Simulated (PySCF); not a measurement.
Geometry:
| atom | x (Å) | y (Å) | z (Å) |
| --- | --- | --- | --- |
| B1 | -1.807 | -0.616 | 0.334 |
| C2 | -0.389 | -0.119 | 0.069 |
| C3 | 0.831 | -0.880 | -0.099 |
| C4 | 1.834 | 0.005 | -0.310 |
| O5 | 1.343 | 1.279 | -0.291 |
| C6 | 0.036 | 1.192 | -0.067 |
| Br7 | -0.887 | 2.789 | 0.011 |
| H8 | -2.022 | -1.801 | 0.431 |
| H9 | -2.716 | 0.171 | 0.445 |
| H10 | 0.918 | -1.963 | -0.059 |
| H11 | 2.903 | -0.081 | -0.487 |

Geometry: PBE0-D3(BJ)/def2-SVP; GIAO shifts from PySCF, gas phase, non-relativistic, averaged over equivalent atoms.

At PBE0/6-31G (89 basis functions, 11 s wall time on 1 thread of an Arm Neoverse V1, shared host):
```tsv
atoms	δ (ppm)
B1	61.2
C6	157.5
C4	139.7
C2	127.0
C3	118.5
O5	302.2
Br7	354.0
H8/H9	7.79
H11	7.53
H10	6.95
```

Chemical shifts δ = σref − σ; BF3·OEt2 for 11B (σ = 113.16 ppm); TMS for 13C (σ = 199.54 ppm), 1H (σ = 32.61 ppm); H2O for 17O (σ = 318.49 ppm); HBr for 79Br (σ = 2585.07 ppm), all at this level.

Estimate the result of repeating the calculation with wB97X-D/pcSseg-1.

Answers


```csv
atoms,δ at wB97X-D/pcSseg-1,change
B1,64.4,+3.2
C6,165.9,+8.4
C4,149.5,+9.8
C2,133.7,+6.7
C3,127.7,+9.2
O5,331.5,+29.3
Br7,503.8,+149.8
H8/H9,6.99,-0.80
H11,7.46,-0.07
H10,7.00,+0.05
```

References, each an isolated molecule treated in the same way: 11B (σ = 101.61 ppm) against BF3·OEt2; 13C (σ = 184.54 ppm) and 1H (σ = 31.38 ppm) vs TMS; 17O (σ = 333.19 ppm) vs H2O; 79Br (σ = 2576.00 ppm) against HBr.

The largest change is at Br7 (bromine bonded to C). Cost: 163 basis functions, 27 s wall time on 1 thread of an Arm Neoverse V1, shared host. The order of the carbon signals is the same at both levels.

The calculation has no spin–orbit term, so carbons bonded to Br come out too deshielded (the heavy-atom effect is absent). A carbon bonded to boron is broadened by the quadrupolar boron nucleus and is often missing from a measured spectrum. Unscaled 17O shifts of doubly bonded oxygen tend to come out too high, by tens of ppm or more. Experimental scales use liquid or dissolved standards, which lie at an offset from isolated H2O (liquid H2O: subtract about 36 ppm).
